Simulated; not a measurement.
All-electron atom: Ho V in [Xe] 4f9. Method: scalar-relativistic Kohn-Sham, r2SCAN, spin-unpolarised, spherical densities, finite nucleus; meta-GGA in the generalised Kohn-Sham scheme; Fermi nuclear charge, rms radius 5.2022 fm; computed with a radial shooting solver on a logarithmic mesh with Libxc functionals.

Local quantities along the radius. ELF = 1/(1 + alpha^2) is the electron localisation function; alpha = (tau - tau_W)/tau_unif compares the Pauli kinetic energy density with that of the uniform gas; 4 pi r^2 rho is in e/bohr. tau is taken from the large components.

r (bohr)     ELF    alpha  4 pi r^2 rho
0.0009887  0.999  0.02380         4.904
0.001298   0.999  0.02466         7.564
0.001717   0.999  0.02631         11.65
0.002254   0.999  0.02899         17.42
0.002982   0.999  0.03344         25.74
0.003914   0.998  0.04046         36.49
0.005179   0.997  0.05261         50.16
0.006798   0.995  0.07359         64.90
0.008995   0.987   0.1151         79.03
0.01181    0.962   0.1997         88.17
0.01562    0.864   0.3960         89.69
0.0205     0.608   0.8034         84.37
0.02713    0.354    1.351         79.68
0.03561    0.373    1.296         86.49
0.04712    0.612   0.7970         106.3
0.06185    0.744   0.5872         120.2
0.08183    0.619   0.7849         110.0
0.1074     0.355    1.348         92.07
0.1421     0.477    1.048         97.90
0.1865     0.726   0.6140         106.9
0.2468     0.597   0.8220         77.68
0.324      0.231    1.825         48.47
0.4286     0.571   0.8659         54.62
0.5626     0.712   0.6367         52.43
0.7444     0.463    1.077         29.98
0.9771     0.332    1.417         16.47
1.293      0.591   0.8310         10.78
1.697      0.640   0.7505         5.125
2.245      0.320    1.456         1.211
2.947      0.031    5.591        0.1291
3.9        0.000    49.35      0.004430

On this mesh the ELF has minima near r = 0.031, 0.12, 0.32, 0.98 bohr, which separate the shells, and maxima near 0.062 (0.74), 0.21 (0.73), 0.56 (0.71), 1.5 (0.66).

Self-consistent cycle (total energy in hartree, residual of the potential): 1: -12590.27538, 2e+01; 2: -12607.92771, 7e+00; 3: -12612.81369, 1e+00; 4: -12612.84727, 1e+00; 5: -12613.18071, 7e-02; 6: -12613.19116, 7e-03; 7: -12613.19131, 3e-03; 8: -12613.19131, 9e-04; 9: -12613.19131, 5e-05; 10: -12613.19131, 5e-06.

The run behind this took 0.15 s (wall time) on one thread (processor not recorded).
